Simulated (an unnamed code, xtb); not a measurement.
## C4H7FO2Se: 3 structures ranked

3 gas-phase structures of C4H7FO2Se, from a drawn sample of its isomers (lower ones may exist). Each was relaxed with GFN2-xTB; where two conformers were screened, the lower at r2SCAN-D4/def2-SVP is listed:

A. `C[Se][C@H](F)COC=O`, a singlet
B. `O=[Se]1(=O)CCC[C@@H]1F`, a singlet
C. `O=[SeH][C@H](F)C1COC1`, a singlet

**Question.** Estimate their order in r2SCAN-D4/def2-SVP energy at these geometries, lowest first.

**Answer.** Calculated order at r2SCAN-D4/def2-SVP: A (0.0), B (306.2), C (342.5) kJ/mol.

Energies above the lowest of each column, in kJ/mol; the last columns are at PBE0-D3(BJ)/def2-SVP geometries:

| structure | GFN2-xTB | HF/STO-3G | r2SCAN-D4/def2-SVP | PBE0-D3(BJ)/def2-SVP | CCSD(T)/def2-SVP + ΔMP2/def2-TZVPP |
| --- | --- | --- | --- | --- | --- |
| A | 0.0 | 0.0 | 0.0 | 0.0 | 0.0 |
| B | 124.8 | 894.4 | 306.2 | 299.3 | 238.1 |
| C | 153.0 | 531.4 | 342.5 | 315.1 | 287.1 |

Every level run on A puts it lowest or level with the lowest. Flexible structures stand in one conformer each, not always the lowest. The ΔMP2 step shifts differences by up to 100.5 kJ/mol, which makes them less sure. ΔMP2 is the change of the MP2 energy from the smaller to the larger basis.

Programs: unnamed code, xtb 6.7.1.

Wall time of the runs with 15 atoms in the input: unnamed code (15 runs), 0.34 s to 1.8 min each. They ran on 4 threads of Arm Neoverse V1. The hosts were shared, and the unnamed code was a development build.
